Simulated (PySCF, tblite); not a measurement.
Isomers of C4H9ClOSi2, one GFN2-xTB conformer each. Single-point energies are computed at PBE0/pcSseg-1 (PySCF, gas phase, no added dispersion term), electronic only.

```csv
SMILES,GFN2-xTB relative energy (kJ/mol)
C=C1[SiH2]O[Si@@]1(C)CCl,147.0
O=C[C@@H]1[SiH2]C[Si@@H]1CCl,330.7
C=C1[SiH2]O[Si@@]1(Cl)CC,0.0
```

Conformers: `[CH2:1]=[C:2]1[SiH2:3][O:4][Si@@:5]1([CH3:6])[CH2:7][Cl:8]` with O4–Si5–C7–Cl8 178°; `[O:1]=[CH:2][C@@H:3]1[SiH2:4][CH2:5][Si@@H:6]1[CH2:7][Cl:8]` with O1–C2–C3–Si4 36°, C5–Si6–C7–Cl8 -172°; `[CH2:1]=[C:2]1[SiH2:3][O:4][Si@@:5]1([Cl:6])[CH2:7][CH3:8]` with O4–Si5–C7–C8 -177°.

Task: What does PBE0/pcSseg-1 give for the same structures?

Result: 
```json
{"SMILES": "C=C1[SiH2]O[Si@@]1(Cl)CC", "PBE0/pcSseg-1 E (Eh)": "-1271.62291", "PBE0/pcSseg-1 (kJ/mol)": "0.0", "GFN2-xTB (kJ/mol)": "0.0", "point group": "C1"}
{"SMILES": "C=C1[SiH2]O[Si@@]1(C)CCl", "PBE0/pcSseg-1 E (Eh)": "-1271.57621", "PBE0/pcSseg-1 (kJ/mol)": "122.6", "GFN2-xTB (kJ/mol)": "147.0", "point group": "C1"}
{"SMILES": "O=C[C@@H]1[SiH2]C[Si@@H]1CCl", "PBE0/pcSseg-1 E (Eh)": "-1271.52123", "PBE0/pcSseg-1 (kJ/mol)": "267.0", "GFN2-xTB (kJ/mol)": "330.7", "point group": "C1"}
```

Both levels put the same isomer lowest; measured from each level's own lowest isomer, the values differ by up to 63.7 kJ/mol (O=C[C@@H]1[SiH2]C[Si@@H]1CCl: 330.7 against 267.0). As drawn, the lowest has an Si–O bond and a C=C bond outside aromatic rings, which the highest lacks; the highest has a C=O bond, which the lowest lacks.

Task: Which frontier levels, dipoles and rotational constants go with these structures?

Result: 
```
                      SMILES  HOMO (eV, PBE0/pcSseg-1)  LUMO (eV)  dipole (D)       A, B, C (MHz)
    C=C1[SiH2]O[Si@@]1(Cl)CC                     -7.66      -1.03        2.64  1553, 919.7, 833.0
    C=C1[SiH2]O[Si@@]1(C)CCl                     -7.61      -0.91        1.39  1893, 769.4, 697.3
O=C[C@@H]1[SiH2]C[Si@@H]1CCl                     -7.29      -0.68        2.90  2068, 823.6, 682.0
```

Task: What happens when harmonic zero-point energies from GFN2-xTB frequencies are added?

Result: 
| SMILES | ZPE (kJ/mol) | electronic (kJ/mol) | with ZPE (kJ/mol) |
| --- | --- | --- | --- |
| C=C1[SiH2]O[Si@@]1(Cl)CC | 314.0 | 0.0 | 0.0 |
| C=C1[SiH2]O[Si@@]1(C)CCl | 307.0 | 122.6 | 115.6 |
| O=C[C@@H]1[SiH2]C[Si@@H]1CCl | 300.0 | 267.0 | 252.9 |

The zero-point energies span 14.0 kJ/mol. The order is unchanged.

Wall-clock times with 17 atoms in the input: PBE0/pcSseg-1 NMR shielding in PySCF (3 runs), 49 to 84 s each. They ran on one thread of Arm Neoverse N1 or Intel Xeon. Each time covers all that its run computed. The hosts were shared with other jobs.
